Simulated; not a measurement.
Species: Es. Configuration: [Rn] 5f11 7s2.

All-electron calculation, scalar-relativistic Kohn-Sham, LDA (Slater exchange, Perdew-Wang correlation), spin-polarised, spherical densities, finite nucleus; open shells are filled with parallel spins first (spin-orbit coupling, left out, can overturn this in heavy ions); Fermi nuclear charge, rms radius 5.85 fm (estimated from 0.836 A^(1/3) + 0.57 fm). Program: a radial shooting solver on a logarithmic mesh with Libxc functionals.

Energy parts (eV):
total: -919155.32
kinetic: 1116537.89
electron-nucleus: -2360237.92
Hartree: 338804.65
exchange-correlation: -14259.94

Orbitals (lengths in bohr, moments of r in powers of bohr; <r^-3> diverges for s and p1/2):
orbital  occ.  eigenvalue (eV)  <r^-3>
1s down     1        -138887.1       -
1s up       1        -138887.1       -
2s up       1        -26729.86       -
2s down     1        -26729.83       -
2p up       3        -21598.40   65280
2p down     3        -21598.37   65280
3s up       1        -6903.483       -
3s down     1        -6903.091       -
3p up       3        -5502.770   16300
3p down     3        -5502.359   16300
3d up       5        -4418.953    1685
3d down     5        -4418.616    1685
4s up       1        -1830.035       -
4s down     1        -1829.745       -
4p up       3        -1373.719    4456
4p down     3        -1373.450    4456
4d up       5        -961.2980   425.9
4d down     5        -961.0008   425.9
4f up       7        -541.2458   98.00
4f down     7        -540.8339   98.00
5s up       1        -419.1293       -
5s down     1        -417.9106       -
5p up       3        -272.8142    1147
5p down     3        -271.3182    1150
5d up       5        -132.2983   91.60
5d down     5        -130.6035   91.89
6s up       1         -58.8796       -
6s down     1         -57.4156       -
6p up       3         -25.2499   169.0
6p down     3         -24.2215   164.6
5f up       7          -5.4378   10.54
7s up       1          -4.2687       -
7s down     1          -4.1375       -
5f down     4          -3.8687   10.34
7p up       0          -0.9299   7.500
6d up       0          -0.9193   2.952
7p down     0          -0.8989   7.273
6d down     0          -0.7120   2.499

The highest occupied level is 5f down at -3.869 eV. The density falls to 0.001 e/bohr^3 at r = 5.02 bohr. The electron density at the nucleus is 1.25e+07 e/bohr^3 (large components only).

Cost: the calculation behind this took 0.39 s (wall time) on one thread (processor not recorded).
